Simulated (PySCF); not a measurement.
TDDFT excited states: C2H7ClSi

Species: chlorodimethylsilane, C₂H₇ClSi.
Z-matrix (Å and degrees, PBE0-D3(BJ)/def2-SVP geometry), rows numbered from 1:
```
C 
Si  1  1.8679
C   2  1.8674  1  112.11
Cl  2  2.0858  1  108.41  3  -119.40
H   1  1.1019  2  110.29  3   -65.45
H   1  1.1004  2  110.79  3   174.82
H   1  1.1007  2  110.86  3    54.66
H   2  1.4928  1  110.40  3   124.19
H   3  1.1000  2  111.33  1   177.75
H   3  1.1010  2  110.32  1   -62.04
H   3  1.1021  2  110.31  1    57.40
```

Method used: TDDFT CAM-B3LYP/def2-SVPD, vertical, gas phase, core orbitals frozen in the response (PySCF).

Problem. What does the calculation give for the low-lying excited states?

Solution. 

```csv
state,E (eV),λ (nm),f,"main configurations (H = HOMO, L = LUMO)"
S1,7.96,155.8,0.023,H-1→L+1 (92%)
S2,7.98,155.4,0.014,H→L+1 (91%)
S3,8.24,150.6,0.098,H→L (90%)
S4,8.35,148.4,0.034,H-1→L (86%)
S5,8.74,141.8,0.043,"H-1→L+2 (80%), H-1→L+8 (9%)"
S6,8.82,140.5,0.030,H→L+2 (84%)
```

The lowest singlet comes at 156 nm (768 kJ/mol) in the vacuum ultraviolet; it is weak; its leading configuration is HOMO-1→LUMO+1 (92%). The most intense listed level is S3 at 8.24 eV (151 nm, f = 0.098), 0.28 eV above S1. Löwdin shares by element: HOMO chlorine 53%, carbon 27%, silicon 12%; LUMO carbon 28%, silicon 27%, hydrogen 8% or more (atoms not listed hold the other 37%). Of the 6 states listed, 6 reach f = 0.01 and none stays under 0.0005. Orbital energies (eV): HOMO-3 -11.36, HOMO-2 -11.22, HOMO-1 -9.97, HOMO -9.94, LUMO 1.12, LUMO+1 1.58, LUMO+2 1.74. The oscillator strengths of these states sum to 0.241; summed over the whole spectrum of an exact calculation they would give the number of electrons, 50 (Thomas–Reiche–Kuhn). Only the lowest 6 singlets were computed, as vertical energies without vibronic structure.

The TDDFT CAM-B3LYP/def2-SVPD run behind this (11 atoms in its input) needed 14 s on one thread (processor not recorded).
